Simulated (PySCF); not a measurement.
**Broadened absorption spectrum of C5H16Si2**

Compound: C₅H₁₆Si₂.
Numbering: `[CH3:1][CH2:2][CH2:3][C@@H:4]([SiH3:5])[CH2:6][SiH3:7]` (hydrogens: H8, H9, H10 on C1; H11, H12 on C2; H13, H14 on C3; H15 on C4; H16, H17, H18 on Si5; H19, H20 on C6; H21, H22, H23 on Si7)

Computed with TDDFT wB97X-D/def2-SVPD, vertical, gas phase, core orbitals frozen in the response (PySCF). Geometry: PBE0-D3(BJ)/def2-SVP, one conformer, isolated molecule. Torsions of this conformer, `[CH3:1][CH2:2][CH2:3][C@@H:4]([SiH3:5])[CH2:6][SiH3:7]`: C1–C2–C3–C4 176°, C2–C3–C4–Si5 58°, C3–C4–C6–Si7 59°.

Broadening: Gaussians 0.3 eV wide at half height, area fixed by f = 4.319×10⁻⁹ ∫ε dν̃. The width is an assumption, not a result. The curve ends short of the highest state used, and states not computed would add to its high-energy end.

(λ (nm), ε (L mol⁻¹ cm⁻¹)): (150.9, 10548), (152.0, 12753), (153.1, 15825), (154.2, 17342), (155.3, 16008), (156.5, 11940), (157.6, 7572), (158.7, 4039), (159.8, 1824), (160.9, 706), (162.1, 219), (163.2, 78), (164.3, 43), (165.4, 36), (166.5, 34), (167.7, 29), (168.8, 21), (169.9, 14), (171.0, 8), (172.1, 4), (173.3, 2), (174.4, 1), (175.5, 0), (176.6, 0)

(1) Where are the band maxima, and which computed states make them?

(2) Coming from long wavelengths, where does ε first pass 100 L mol⁻¹ cm⁻¹?

Results:

(1) 154 nm (8.04 eV), ε about 17000, made up of S2 (86%) and S3 (11%) (ε in L mol⁻¹ cm⁻¹; maxima over ε = 5, shares over 10%). The states used: S1 7.47 eV (f 0.0004); S2 8.02 eV (f 0.167); S3 8.10 eV (f 0.025); S4 8.21 eV (f 0.0098); S5 8.44 eV (f 0.172); S6 8.49 eV (f 0.0029); S7 8.55 eV (f 0.087); S8 8.70 eV (f 0.067); S9 8.80 eV (f 0.059); S10 8.82 eV (f 0.015).

(2) At about 163 nm (7.61 eV), 0.14 eV above S1.

All these states lie below the vertical ionisation energy of 9.60 eV (ΔSCF).

Without π bonds the low states are Rydberg-like; a valence basis with one diffuse set may place them up to an eV too high.

Cost: the TDDFT wB97X-D/def2-SVPD run behind this (23 atoms in its input) took 7.5 min (wall time) on one thread of Intel Xeon at 2.5 GHz, with a peak memory of 1.4 GiB. The host was shared with other jobs, which can slow a run.
